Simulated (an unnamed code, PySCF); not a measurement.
Stretching the N5–H6 bond in BH6N (SMILES B.N) (multiplicity 1 held, fragments rigid). Energies count from the point at 1.016 Å.
Geometry at that point (charge 0, multiplicity 1):
```xyz
8

B      0.24111     0.71647     0.54143
H      1.06053     0.26654     1.30683
H      0.69017     1.54277    -0.21704
H     -0.78509     1.06009     1.07862
N     -0.18886    -0.56121    -0.42411
H     -0.58239    -1.31761     0.12826
H      0.61665    -0.92531    -0.92480
H     -0.88340    -0.28034    -1.11029
```

U- levels take the lowest unrestricted solution at each point, which mixes spins at long bonds. Active spaces are followed from a long bond inwards. Levels need not reach the same state.

Frozen-core correlation. Rows in 3-21G, 6-31G* carry no dispersion term and start afresh at each structure (6-31G* with six Cartesian d functions). MP2/6-31G* freezes PySCF's default core.

Programs: the unnamed code with Gaussian orbitals; PySCF for 3-21G rows, 6-31G* rows.

Other levels give for the energy at R = 3.251 Å: U-PBE/cc-pVTZ 108.50; U-B3LYP/cc-pVTZ 113.20; U-wB97X-V/cc-pVTZ 117.81; FIC-MRCISD+Q on CASSCF(2,2)/cc-pVTZ 119.91 kcal/mol.

Question: What do these common cheap choices give for the same quantity: R-HF/3-21G, R-HF/6-31G*, U-HF/6-31G*, U-B3LYP/6-31G*, R-MP2/6-31G*?

Answer: R-HF/3-21G 217.09; R-HF/6-31G* 210.03; U-HF/6-31G* 93.23; U-B3LYP/6-31G* 111.39; R-MP2/6-31G* 136.41 kcal/mol. They span 93.23 to 217.09 kcal/mol.

Doubts at one or more of the structures used: a restricted determinant that unrestricted orbitals would lower (R-HF/3-21G, R-HF/6-31G*, R-MP2/6-31G*); a spin-contaminated determinant (U-HF/6-31G*, U-B3LYP/6-31G*, U-PBE/cc-pVTZ, U-B3LYP/cc-pVTZ, U-wB97X-V/cc-pVTZ).
